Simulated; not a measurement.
Consider the atomization: `[NH2][Al]1[BH][CH2]1` → Al• + B• + C• + 5 H• + N•.

Calculated with an electronic-structure code (gas phase, PBE0-D4/def2-TZVP geometries, no zero-point term in ΔE). CBS: MP2 limit from def2 TZ/QZ plus the TZ coupled-cluster correction, frozen cores. This one scheme is used for every species, atoms too. Functionals use def2-TZVPP. HSE06 is defined as in plane-wave codes. Open shells (•) are unrestricted, without spin–orbit coupling. Spin–orbit coupling would lower the free atoms: a little for Al, B, C. Each species was taken in one conformer, which may not be the lowest.

`[NH2][Al]1[BH][CH2]1`:

Cartesian coordinates in Å:
```
N 1.845 -0.127 -0.925
Al 0.106 -0.375 -0.757
B -1.726 -0.356 -0.058
C -0.955 0.361 0.957
H 2.340 -0.211 -1.798
H 2.490 0.085 -0.181
H -2.813 -0.829 -0.046
H 0.038 0.845 0.855
H -1.325 0.606 1.954
```

**Question.** What is ΔE at CCSD(T)/CBS? (An estimate is asked.)

**Answer.** The calculation gave: +3104.7 kJ/mol.

**Question.** What do these levels give: LDA (SPW92), HSE06-D4, CAM-B3LYP-D4, ωB97M-V, PBE, PBE0, BHLYP, LC-ωPBE, SCS-MP2/def2-TZVPP, CCSD/def2-TZVPP, CCSD(T)/def2-TZVPP, SCS-MP2/def2-QZVPP? (Best estimate.)

**Answer.** Computed: LDA (SPW92) 3564.8, HSE06-D4 3127.9, CAM-B3LYP-D4 3125.8, ωB97M-V 3131.0, PBE 3172.2, PBE0 3113.3, BHLYP 3005.4, LC-ωPBE 3106.5, SCS-MP2/def2-TZVPP 3057.4, CCSD/def2-TZVPP 2963.3, CCSD(T)/def2-TZVPP 3017.8, SCS-MP2/def2-QZVPP 3115.7 kJ/mol.

Largest T1 diagnostic among the species: 0.018.

In def2-TZVPP, CCSD(T) changes the Hartree–Fock value by +804.1 kJ/mol (the triples alone add +54.5 kJ/mol) and MP2 changes it by +857.2 kJ/mol; breaking electron pairs costs correlation energy, which Hartree–Fock lacks. Leaving LDA and LC-ωPBE aside and taking each functional with its dispersion term where it has one, the values, not all of them listed here, spread over 162.7 kJ/mol, from BHLYP-D4 to PBE-D4. LDA lies +392.6 kJ/mol from PBE without D4, its usual overbinding. From r2SCAN to r2SCAN0 (25 % exact exchange), in def2-TZVPP and without D4, ΔE moves by −53.1 kJ/mol: exact exchange takes away binding that semilocal exchange gives to molecules.

For atomizations the MP2-based limit and the directly extrapolated one differ by several kJ/mol either way, and by 10 to 25 for some Ge, Se and Sn compounds, so smaller differences from it don't rank the levels.

Wall times of runs on species here (9 atoms): PBE-D4/def2-TZVPP single point, 2.3 s; BHLYP-D4/def2-TZVPP single point, 2.6 s; CAM-B3LYP-D4/def2-TZVPP single point, 2.9 s; wB97M-V/def2-TZVPP single point, 11 s; PBE0-D4/def2-TZVP relaxation, 30 s; PBE0-D4/def2-TZVP vibrational analysis, 98 s. They ran on 2 threads of Arm Neoverse V2. The hosts were shared, and the program was a development build.
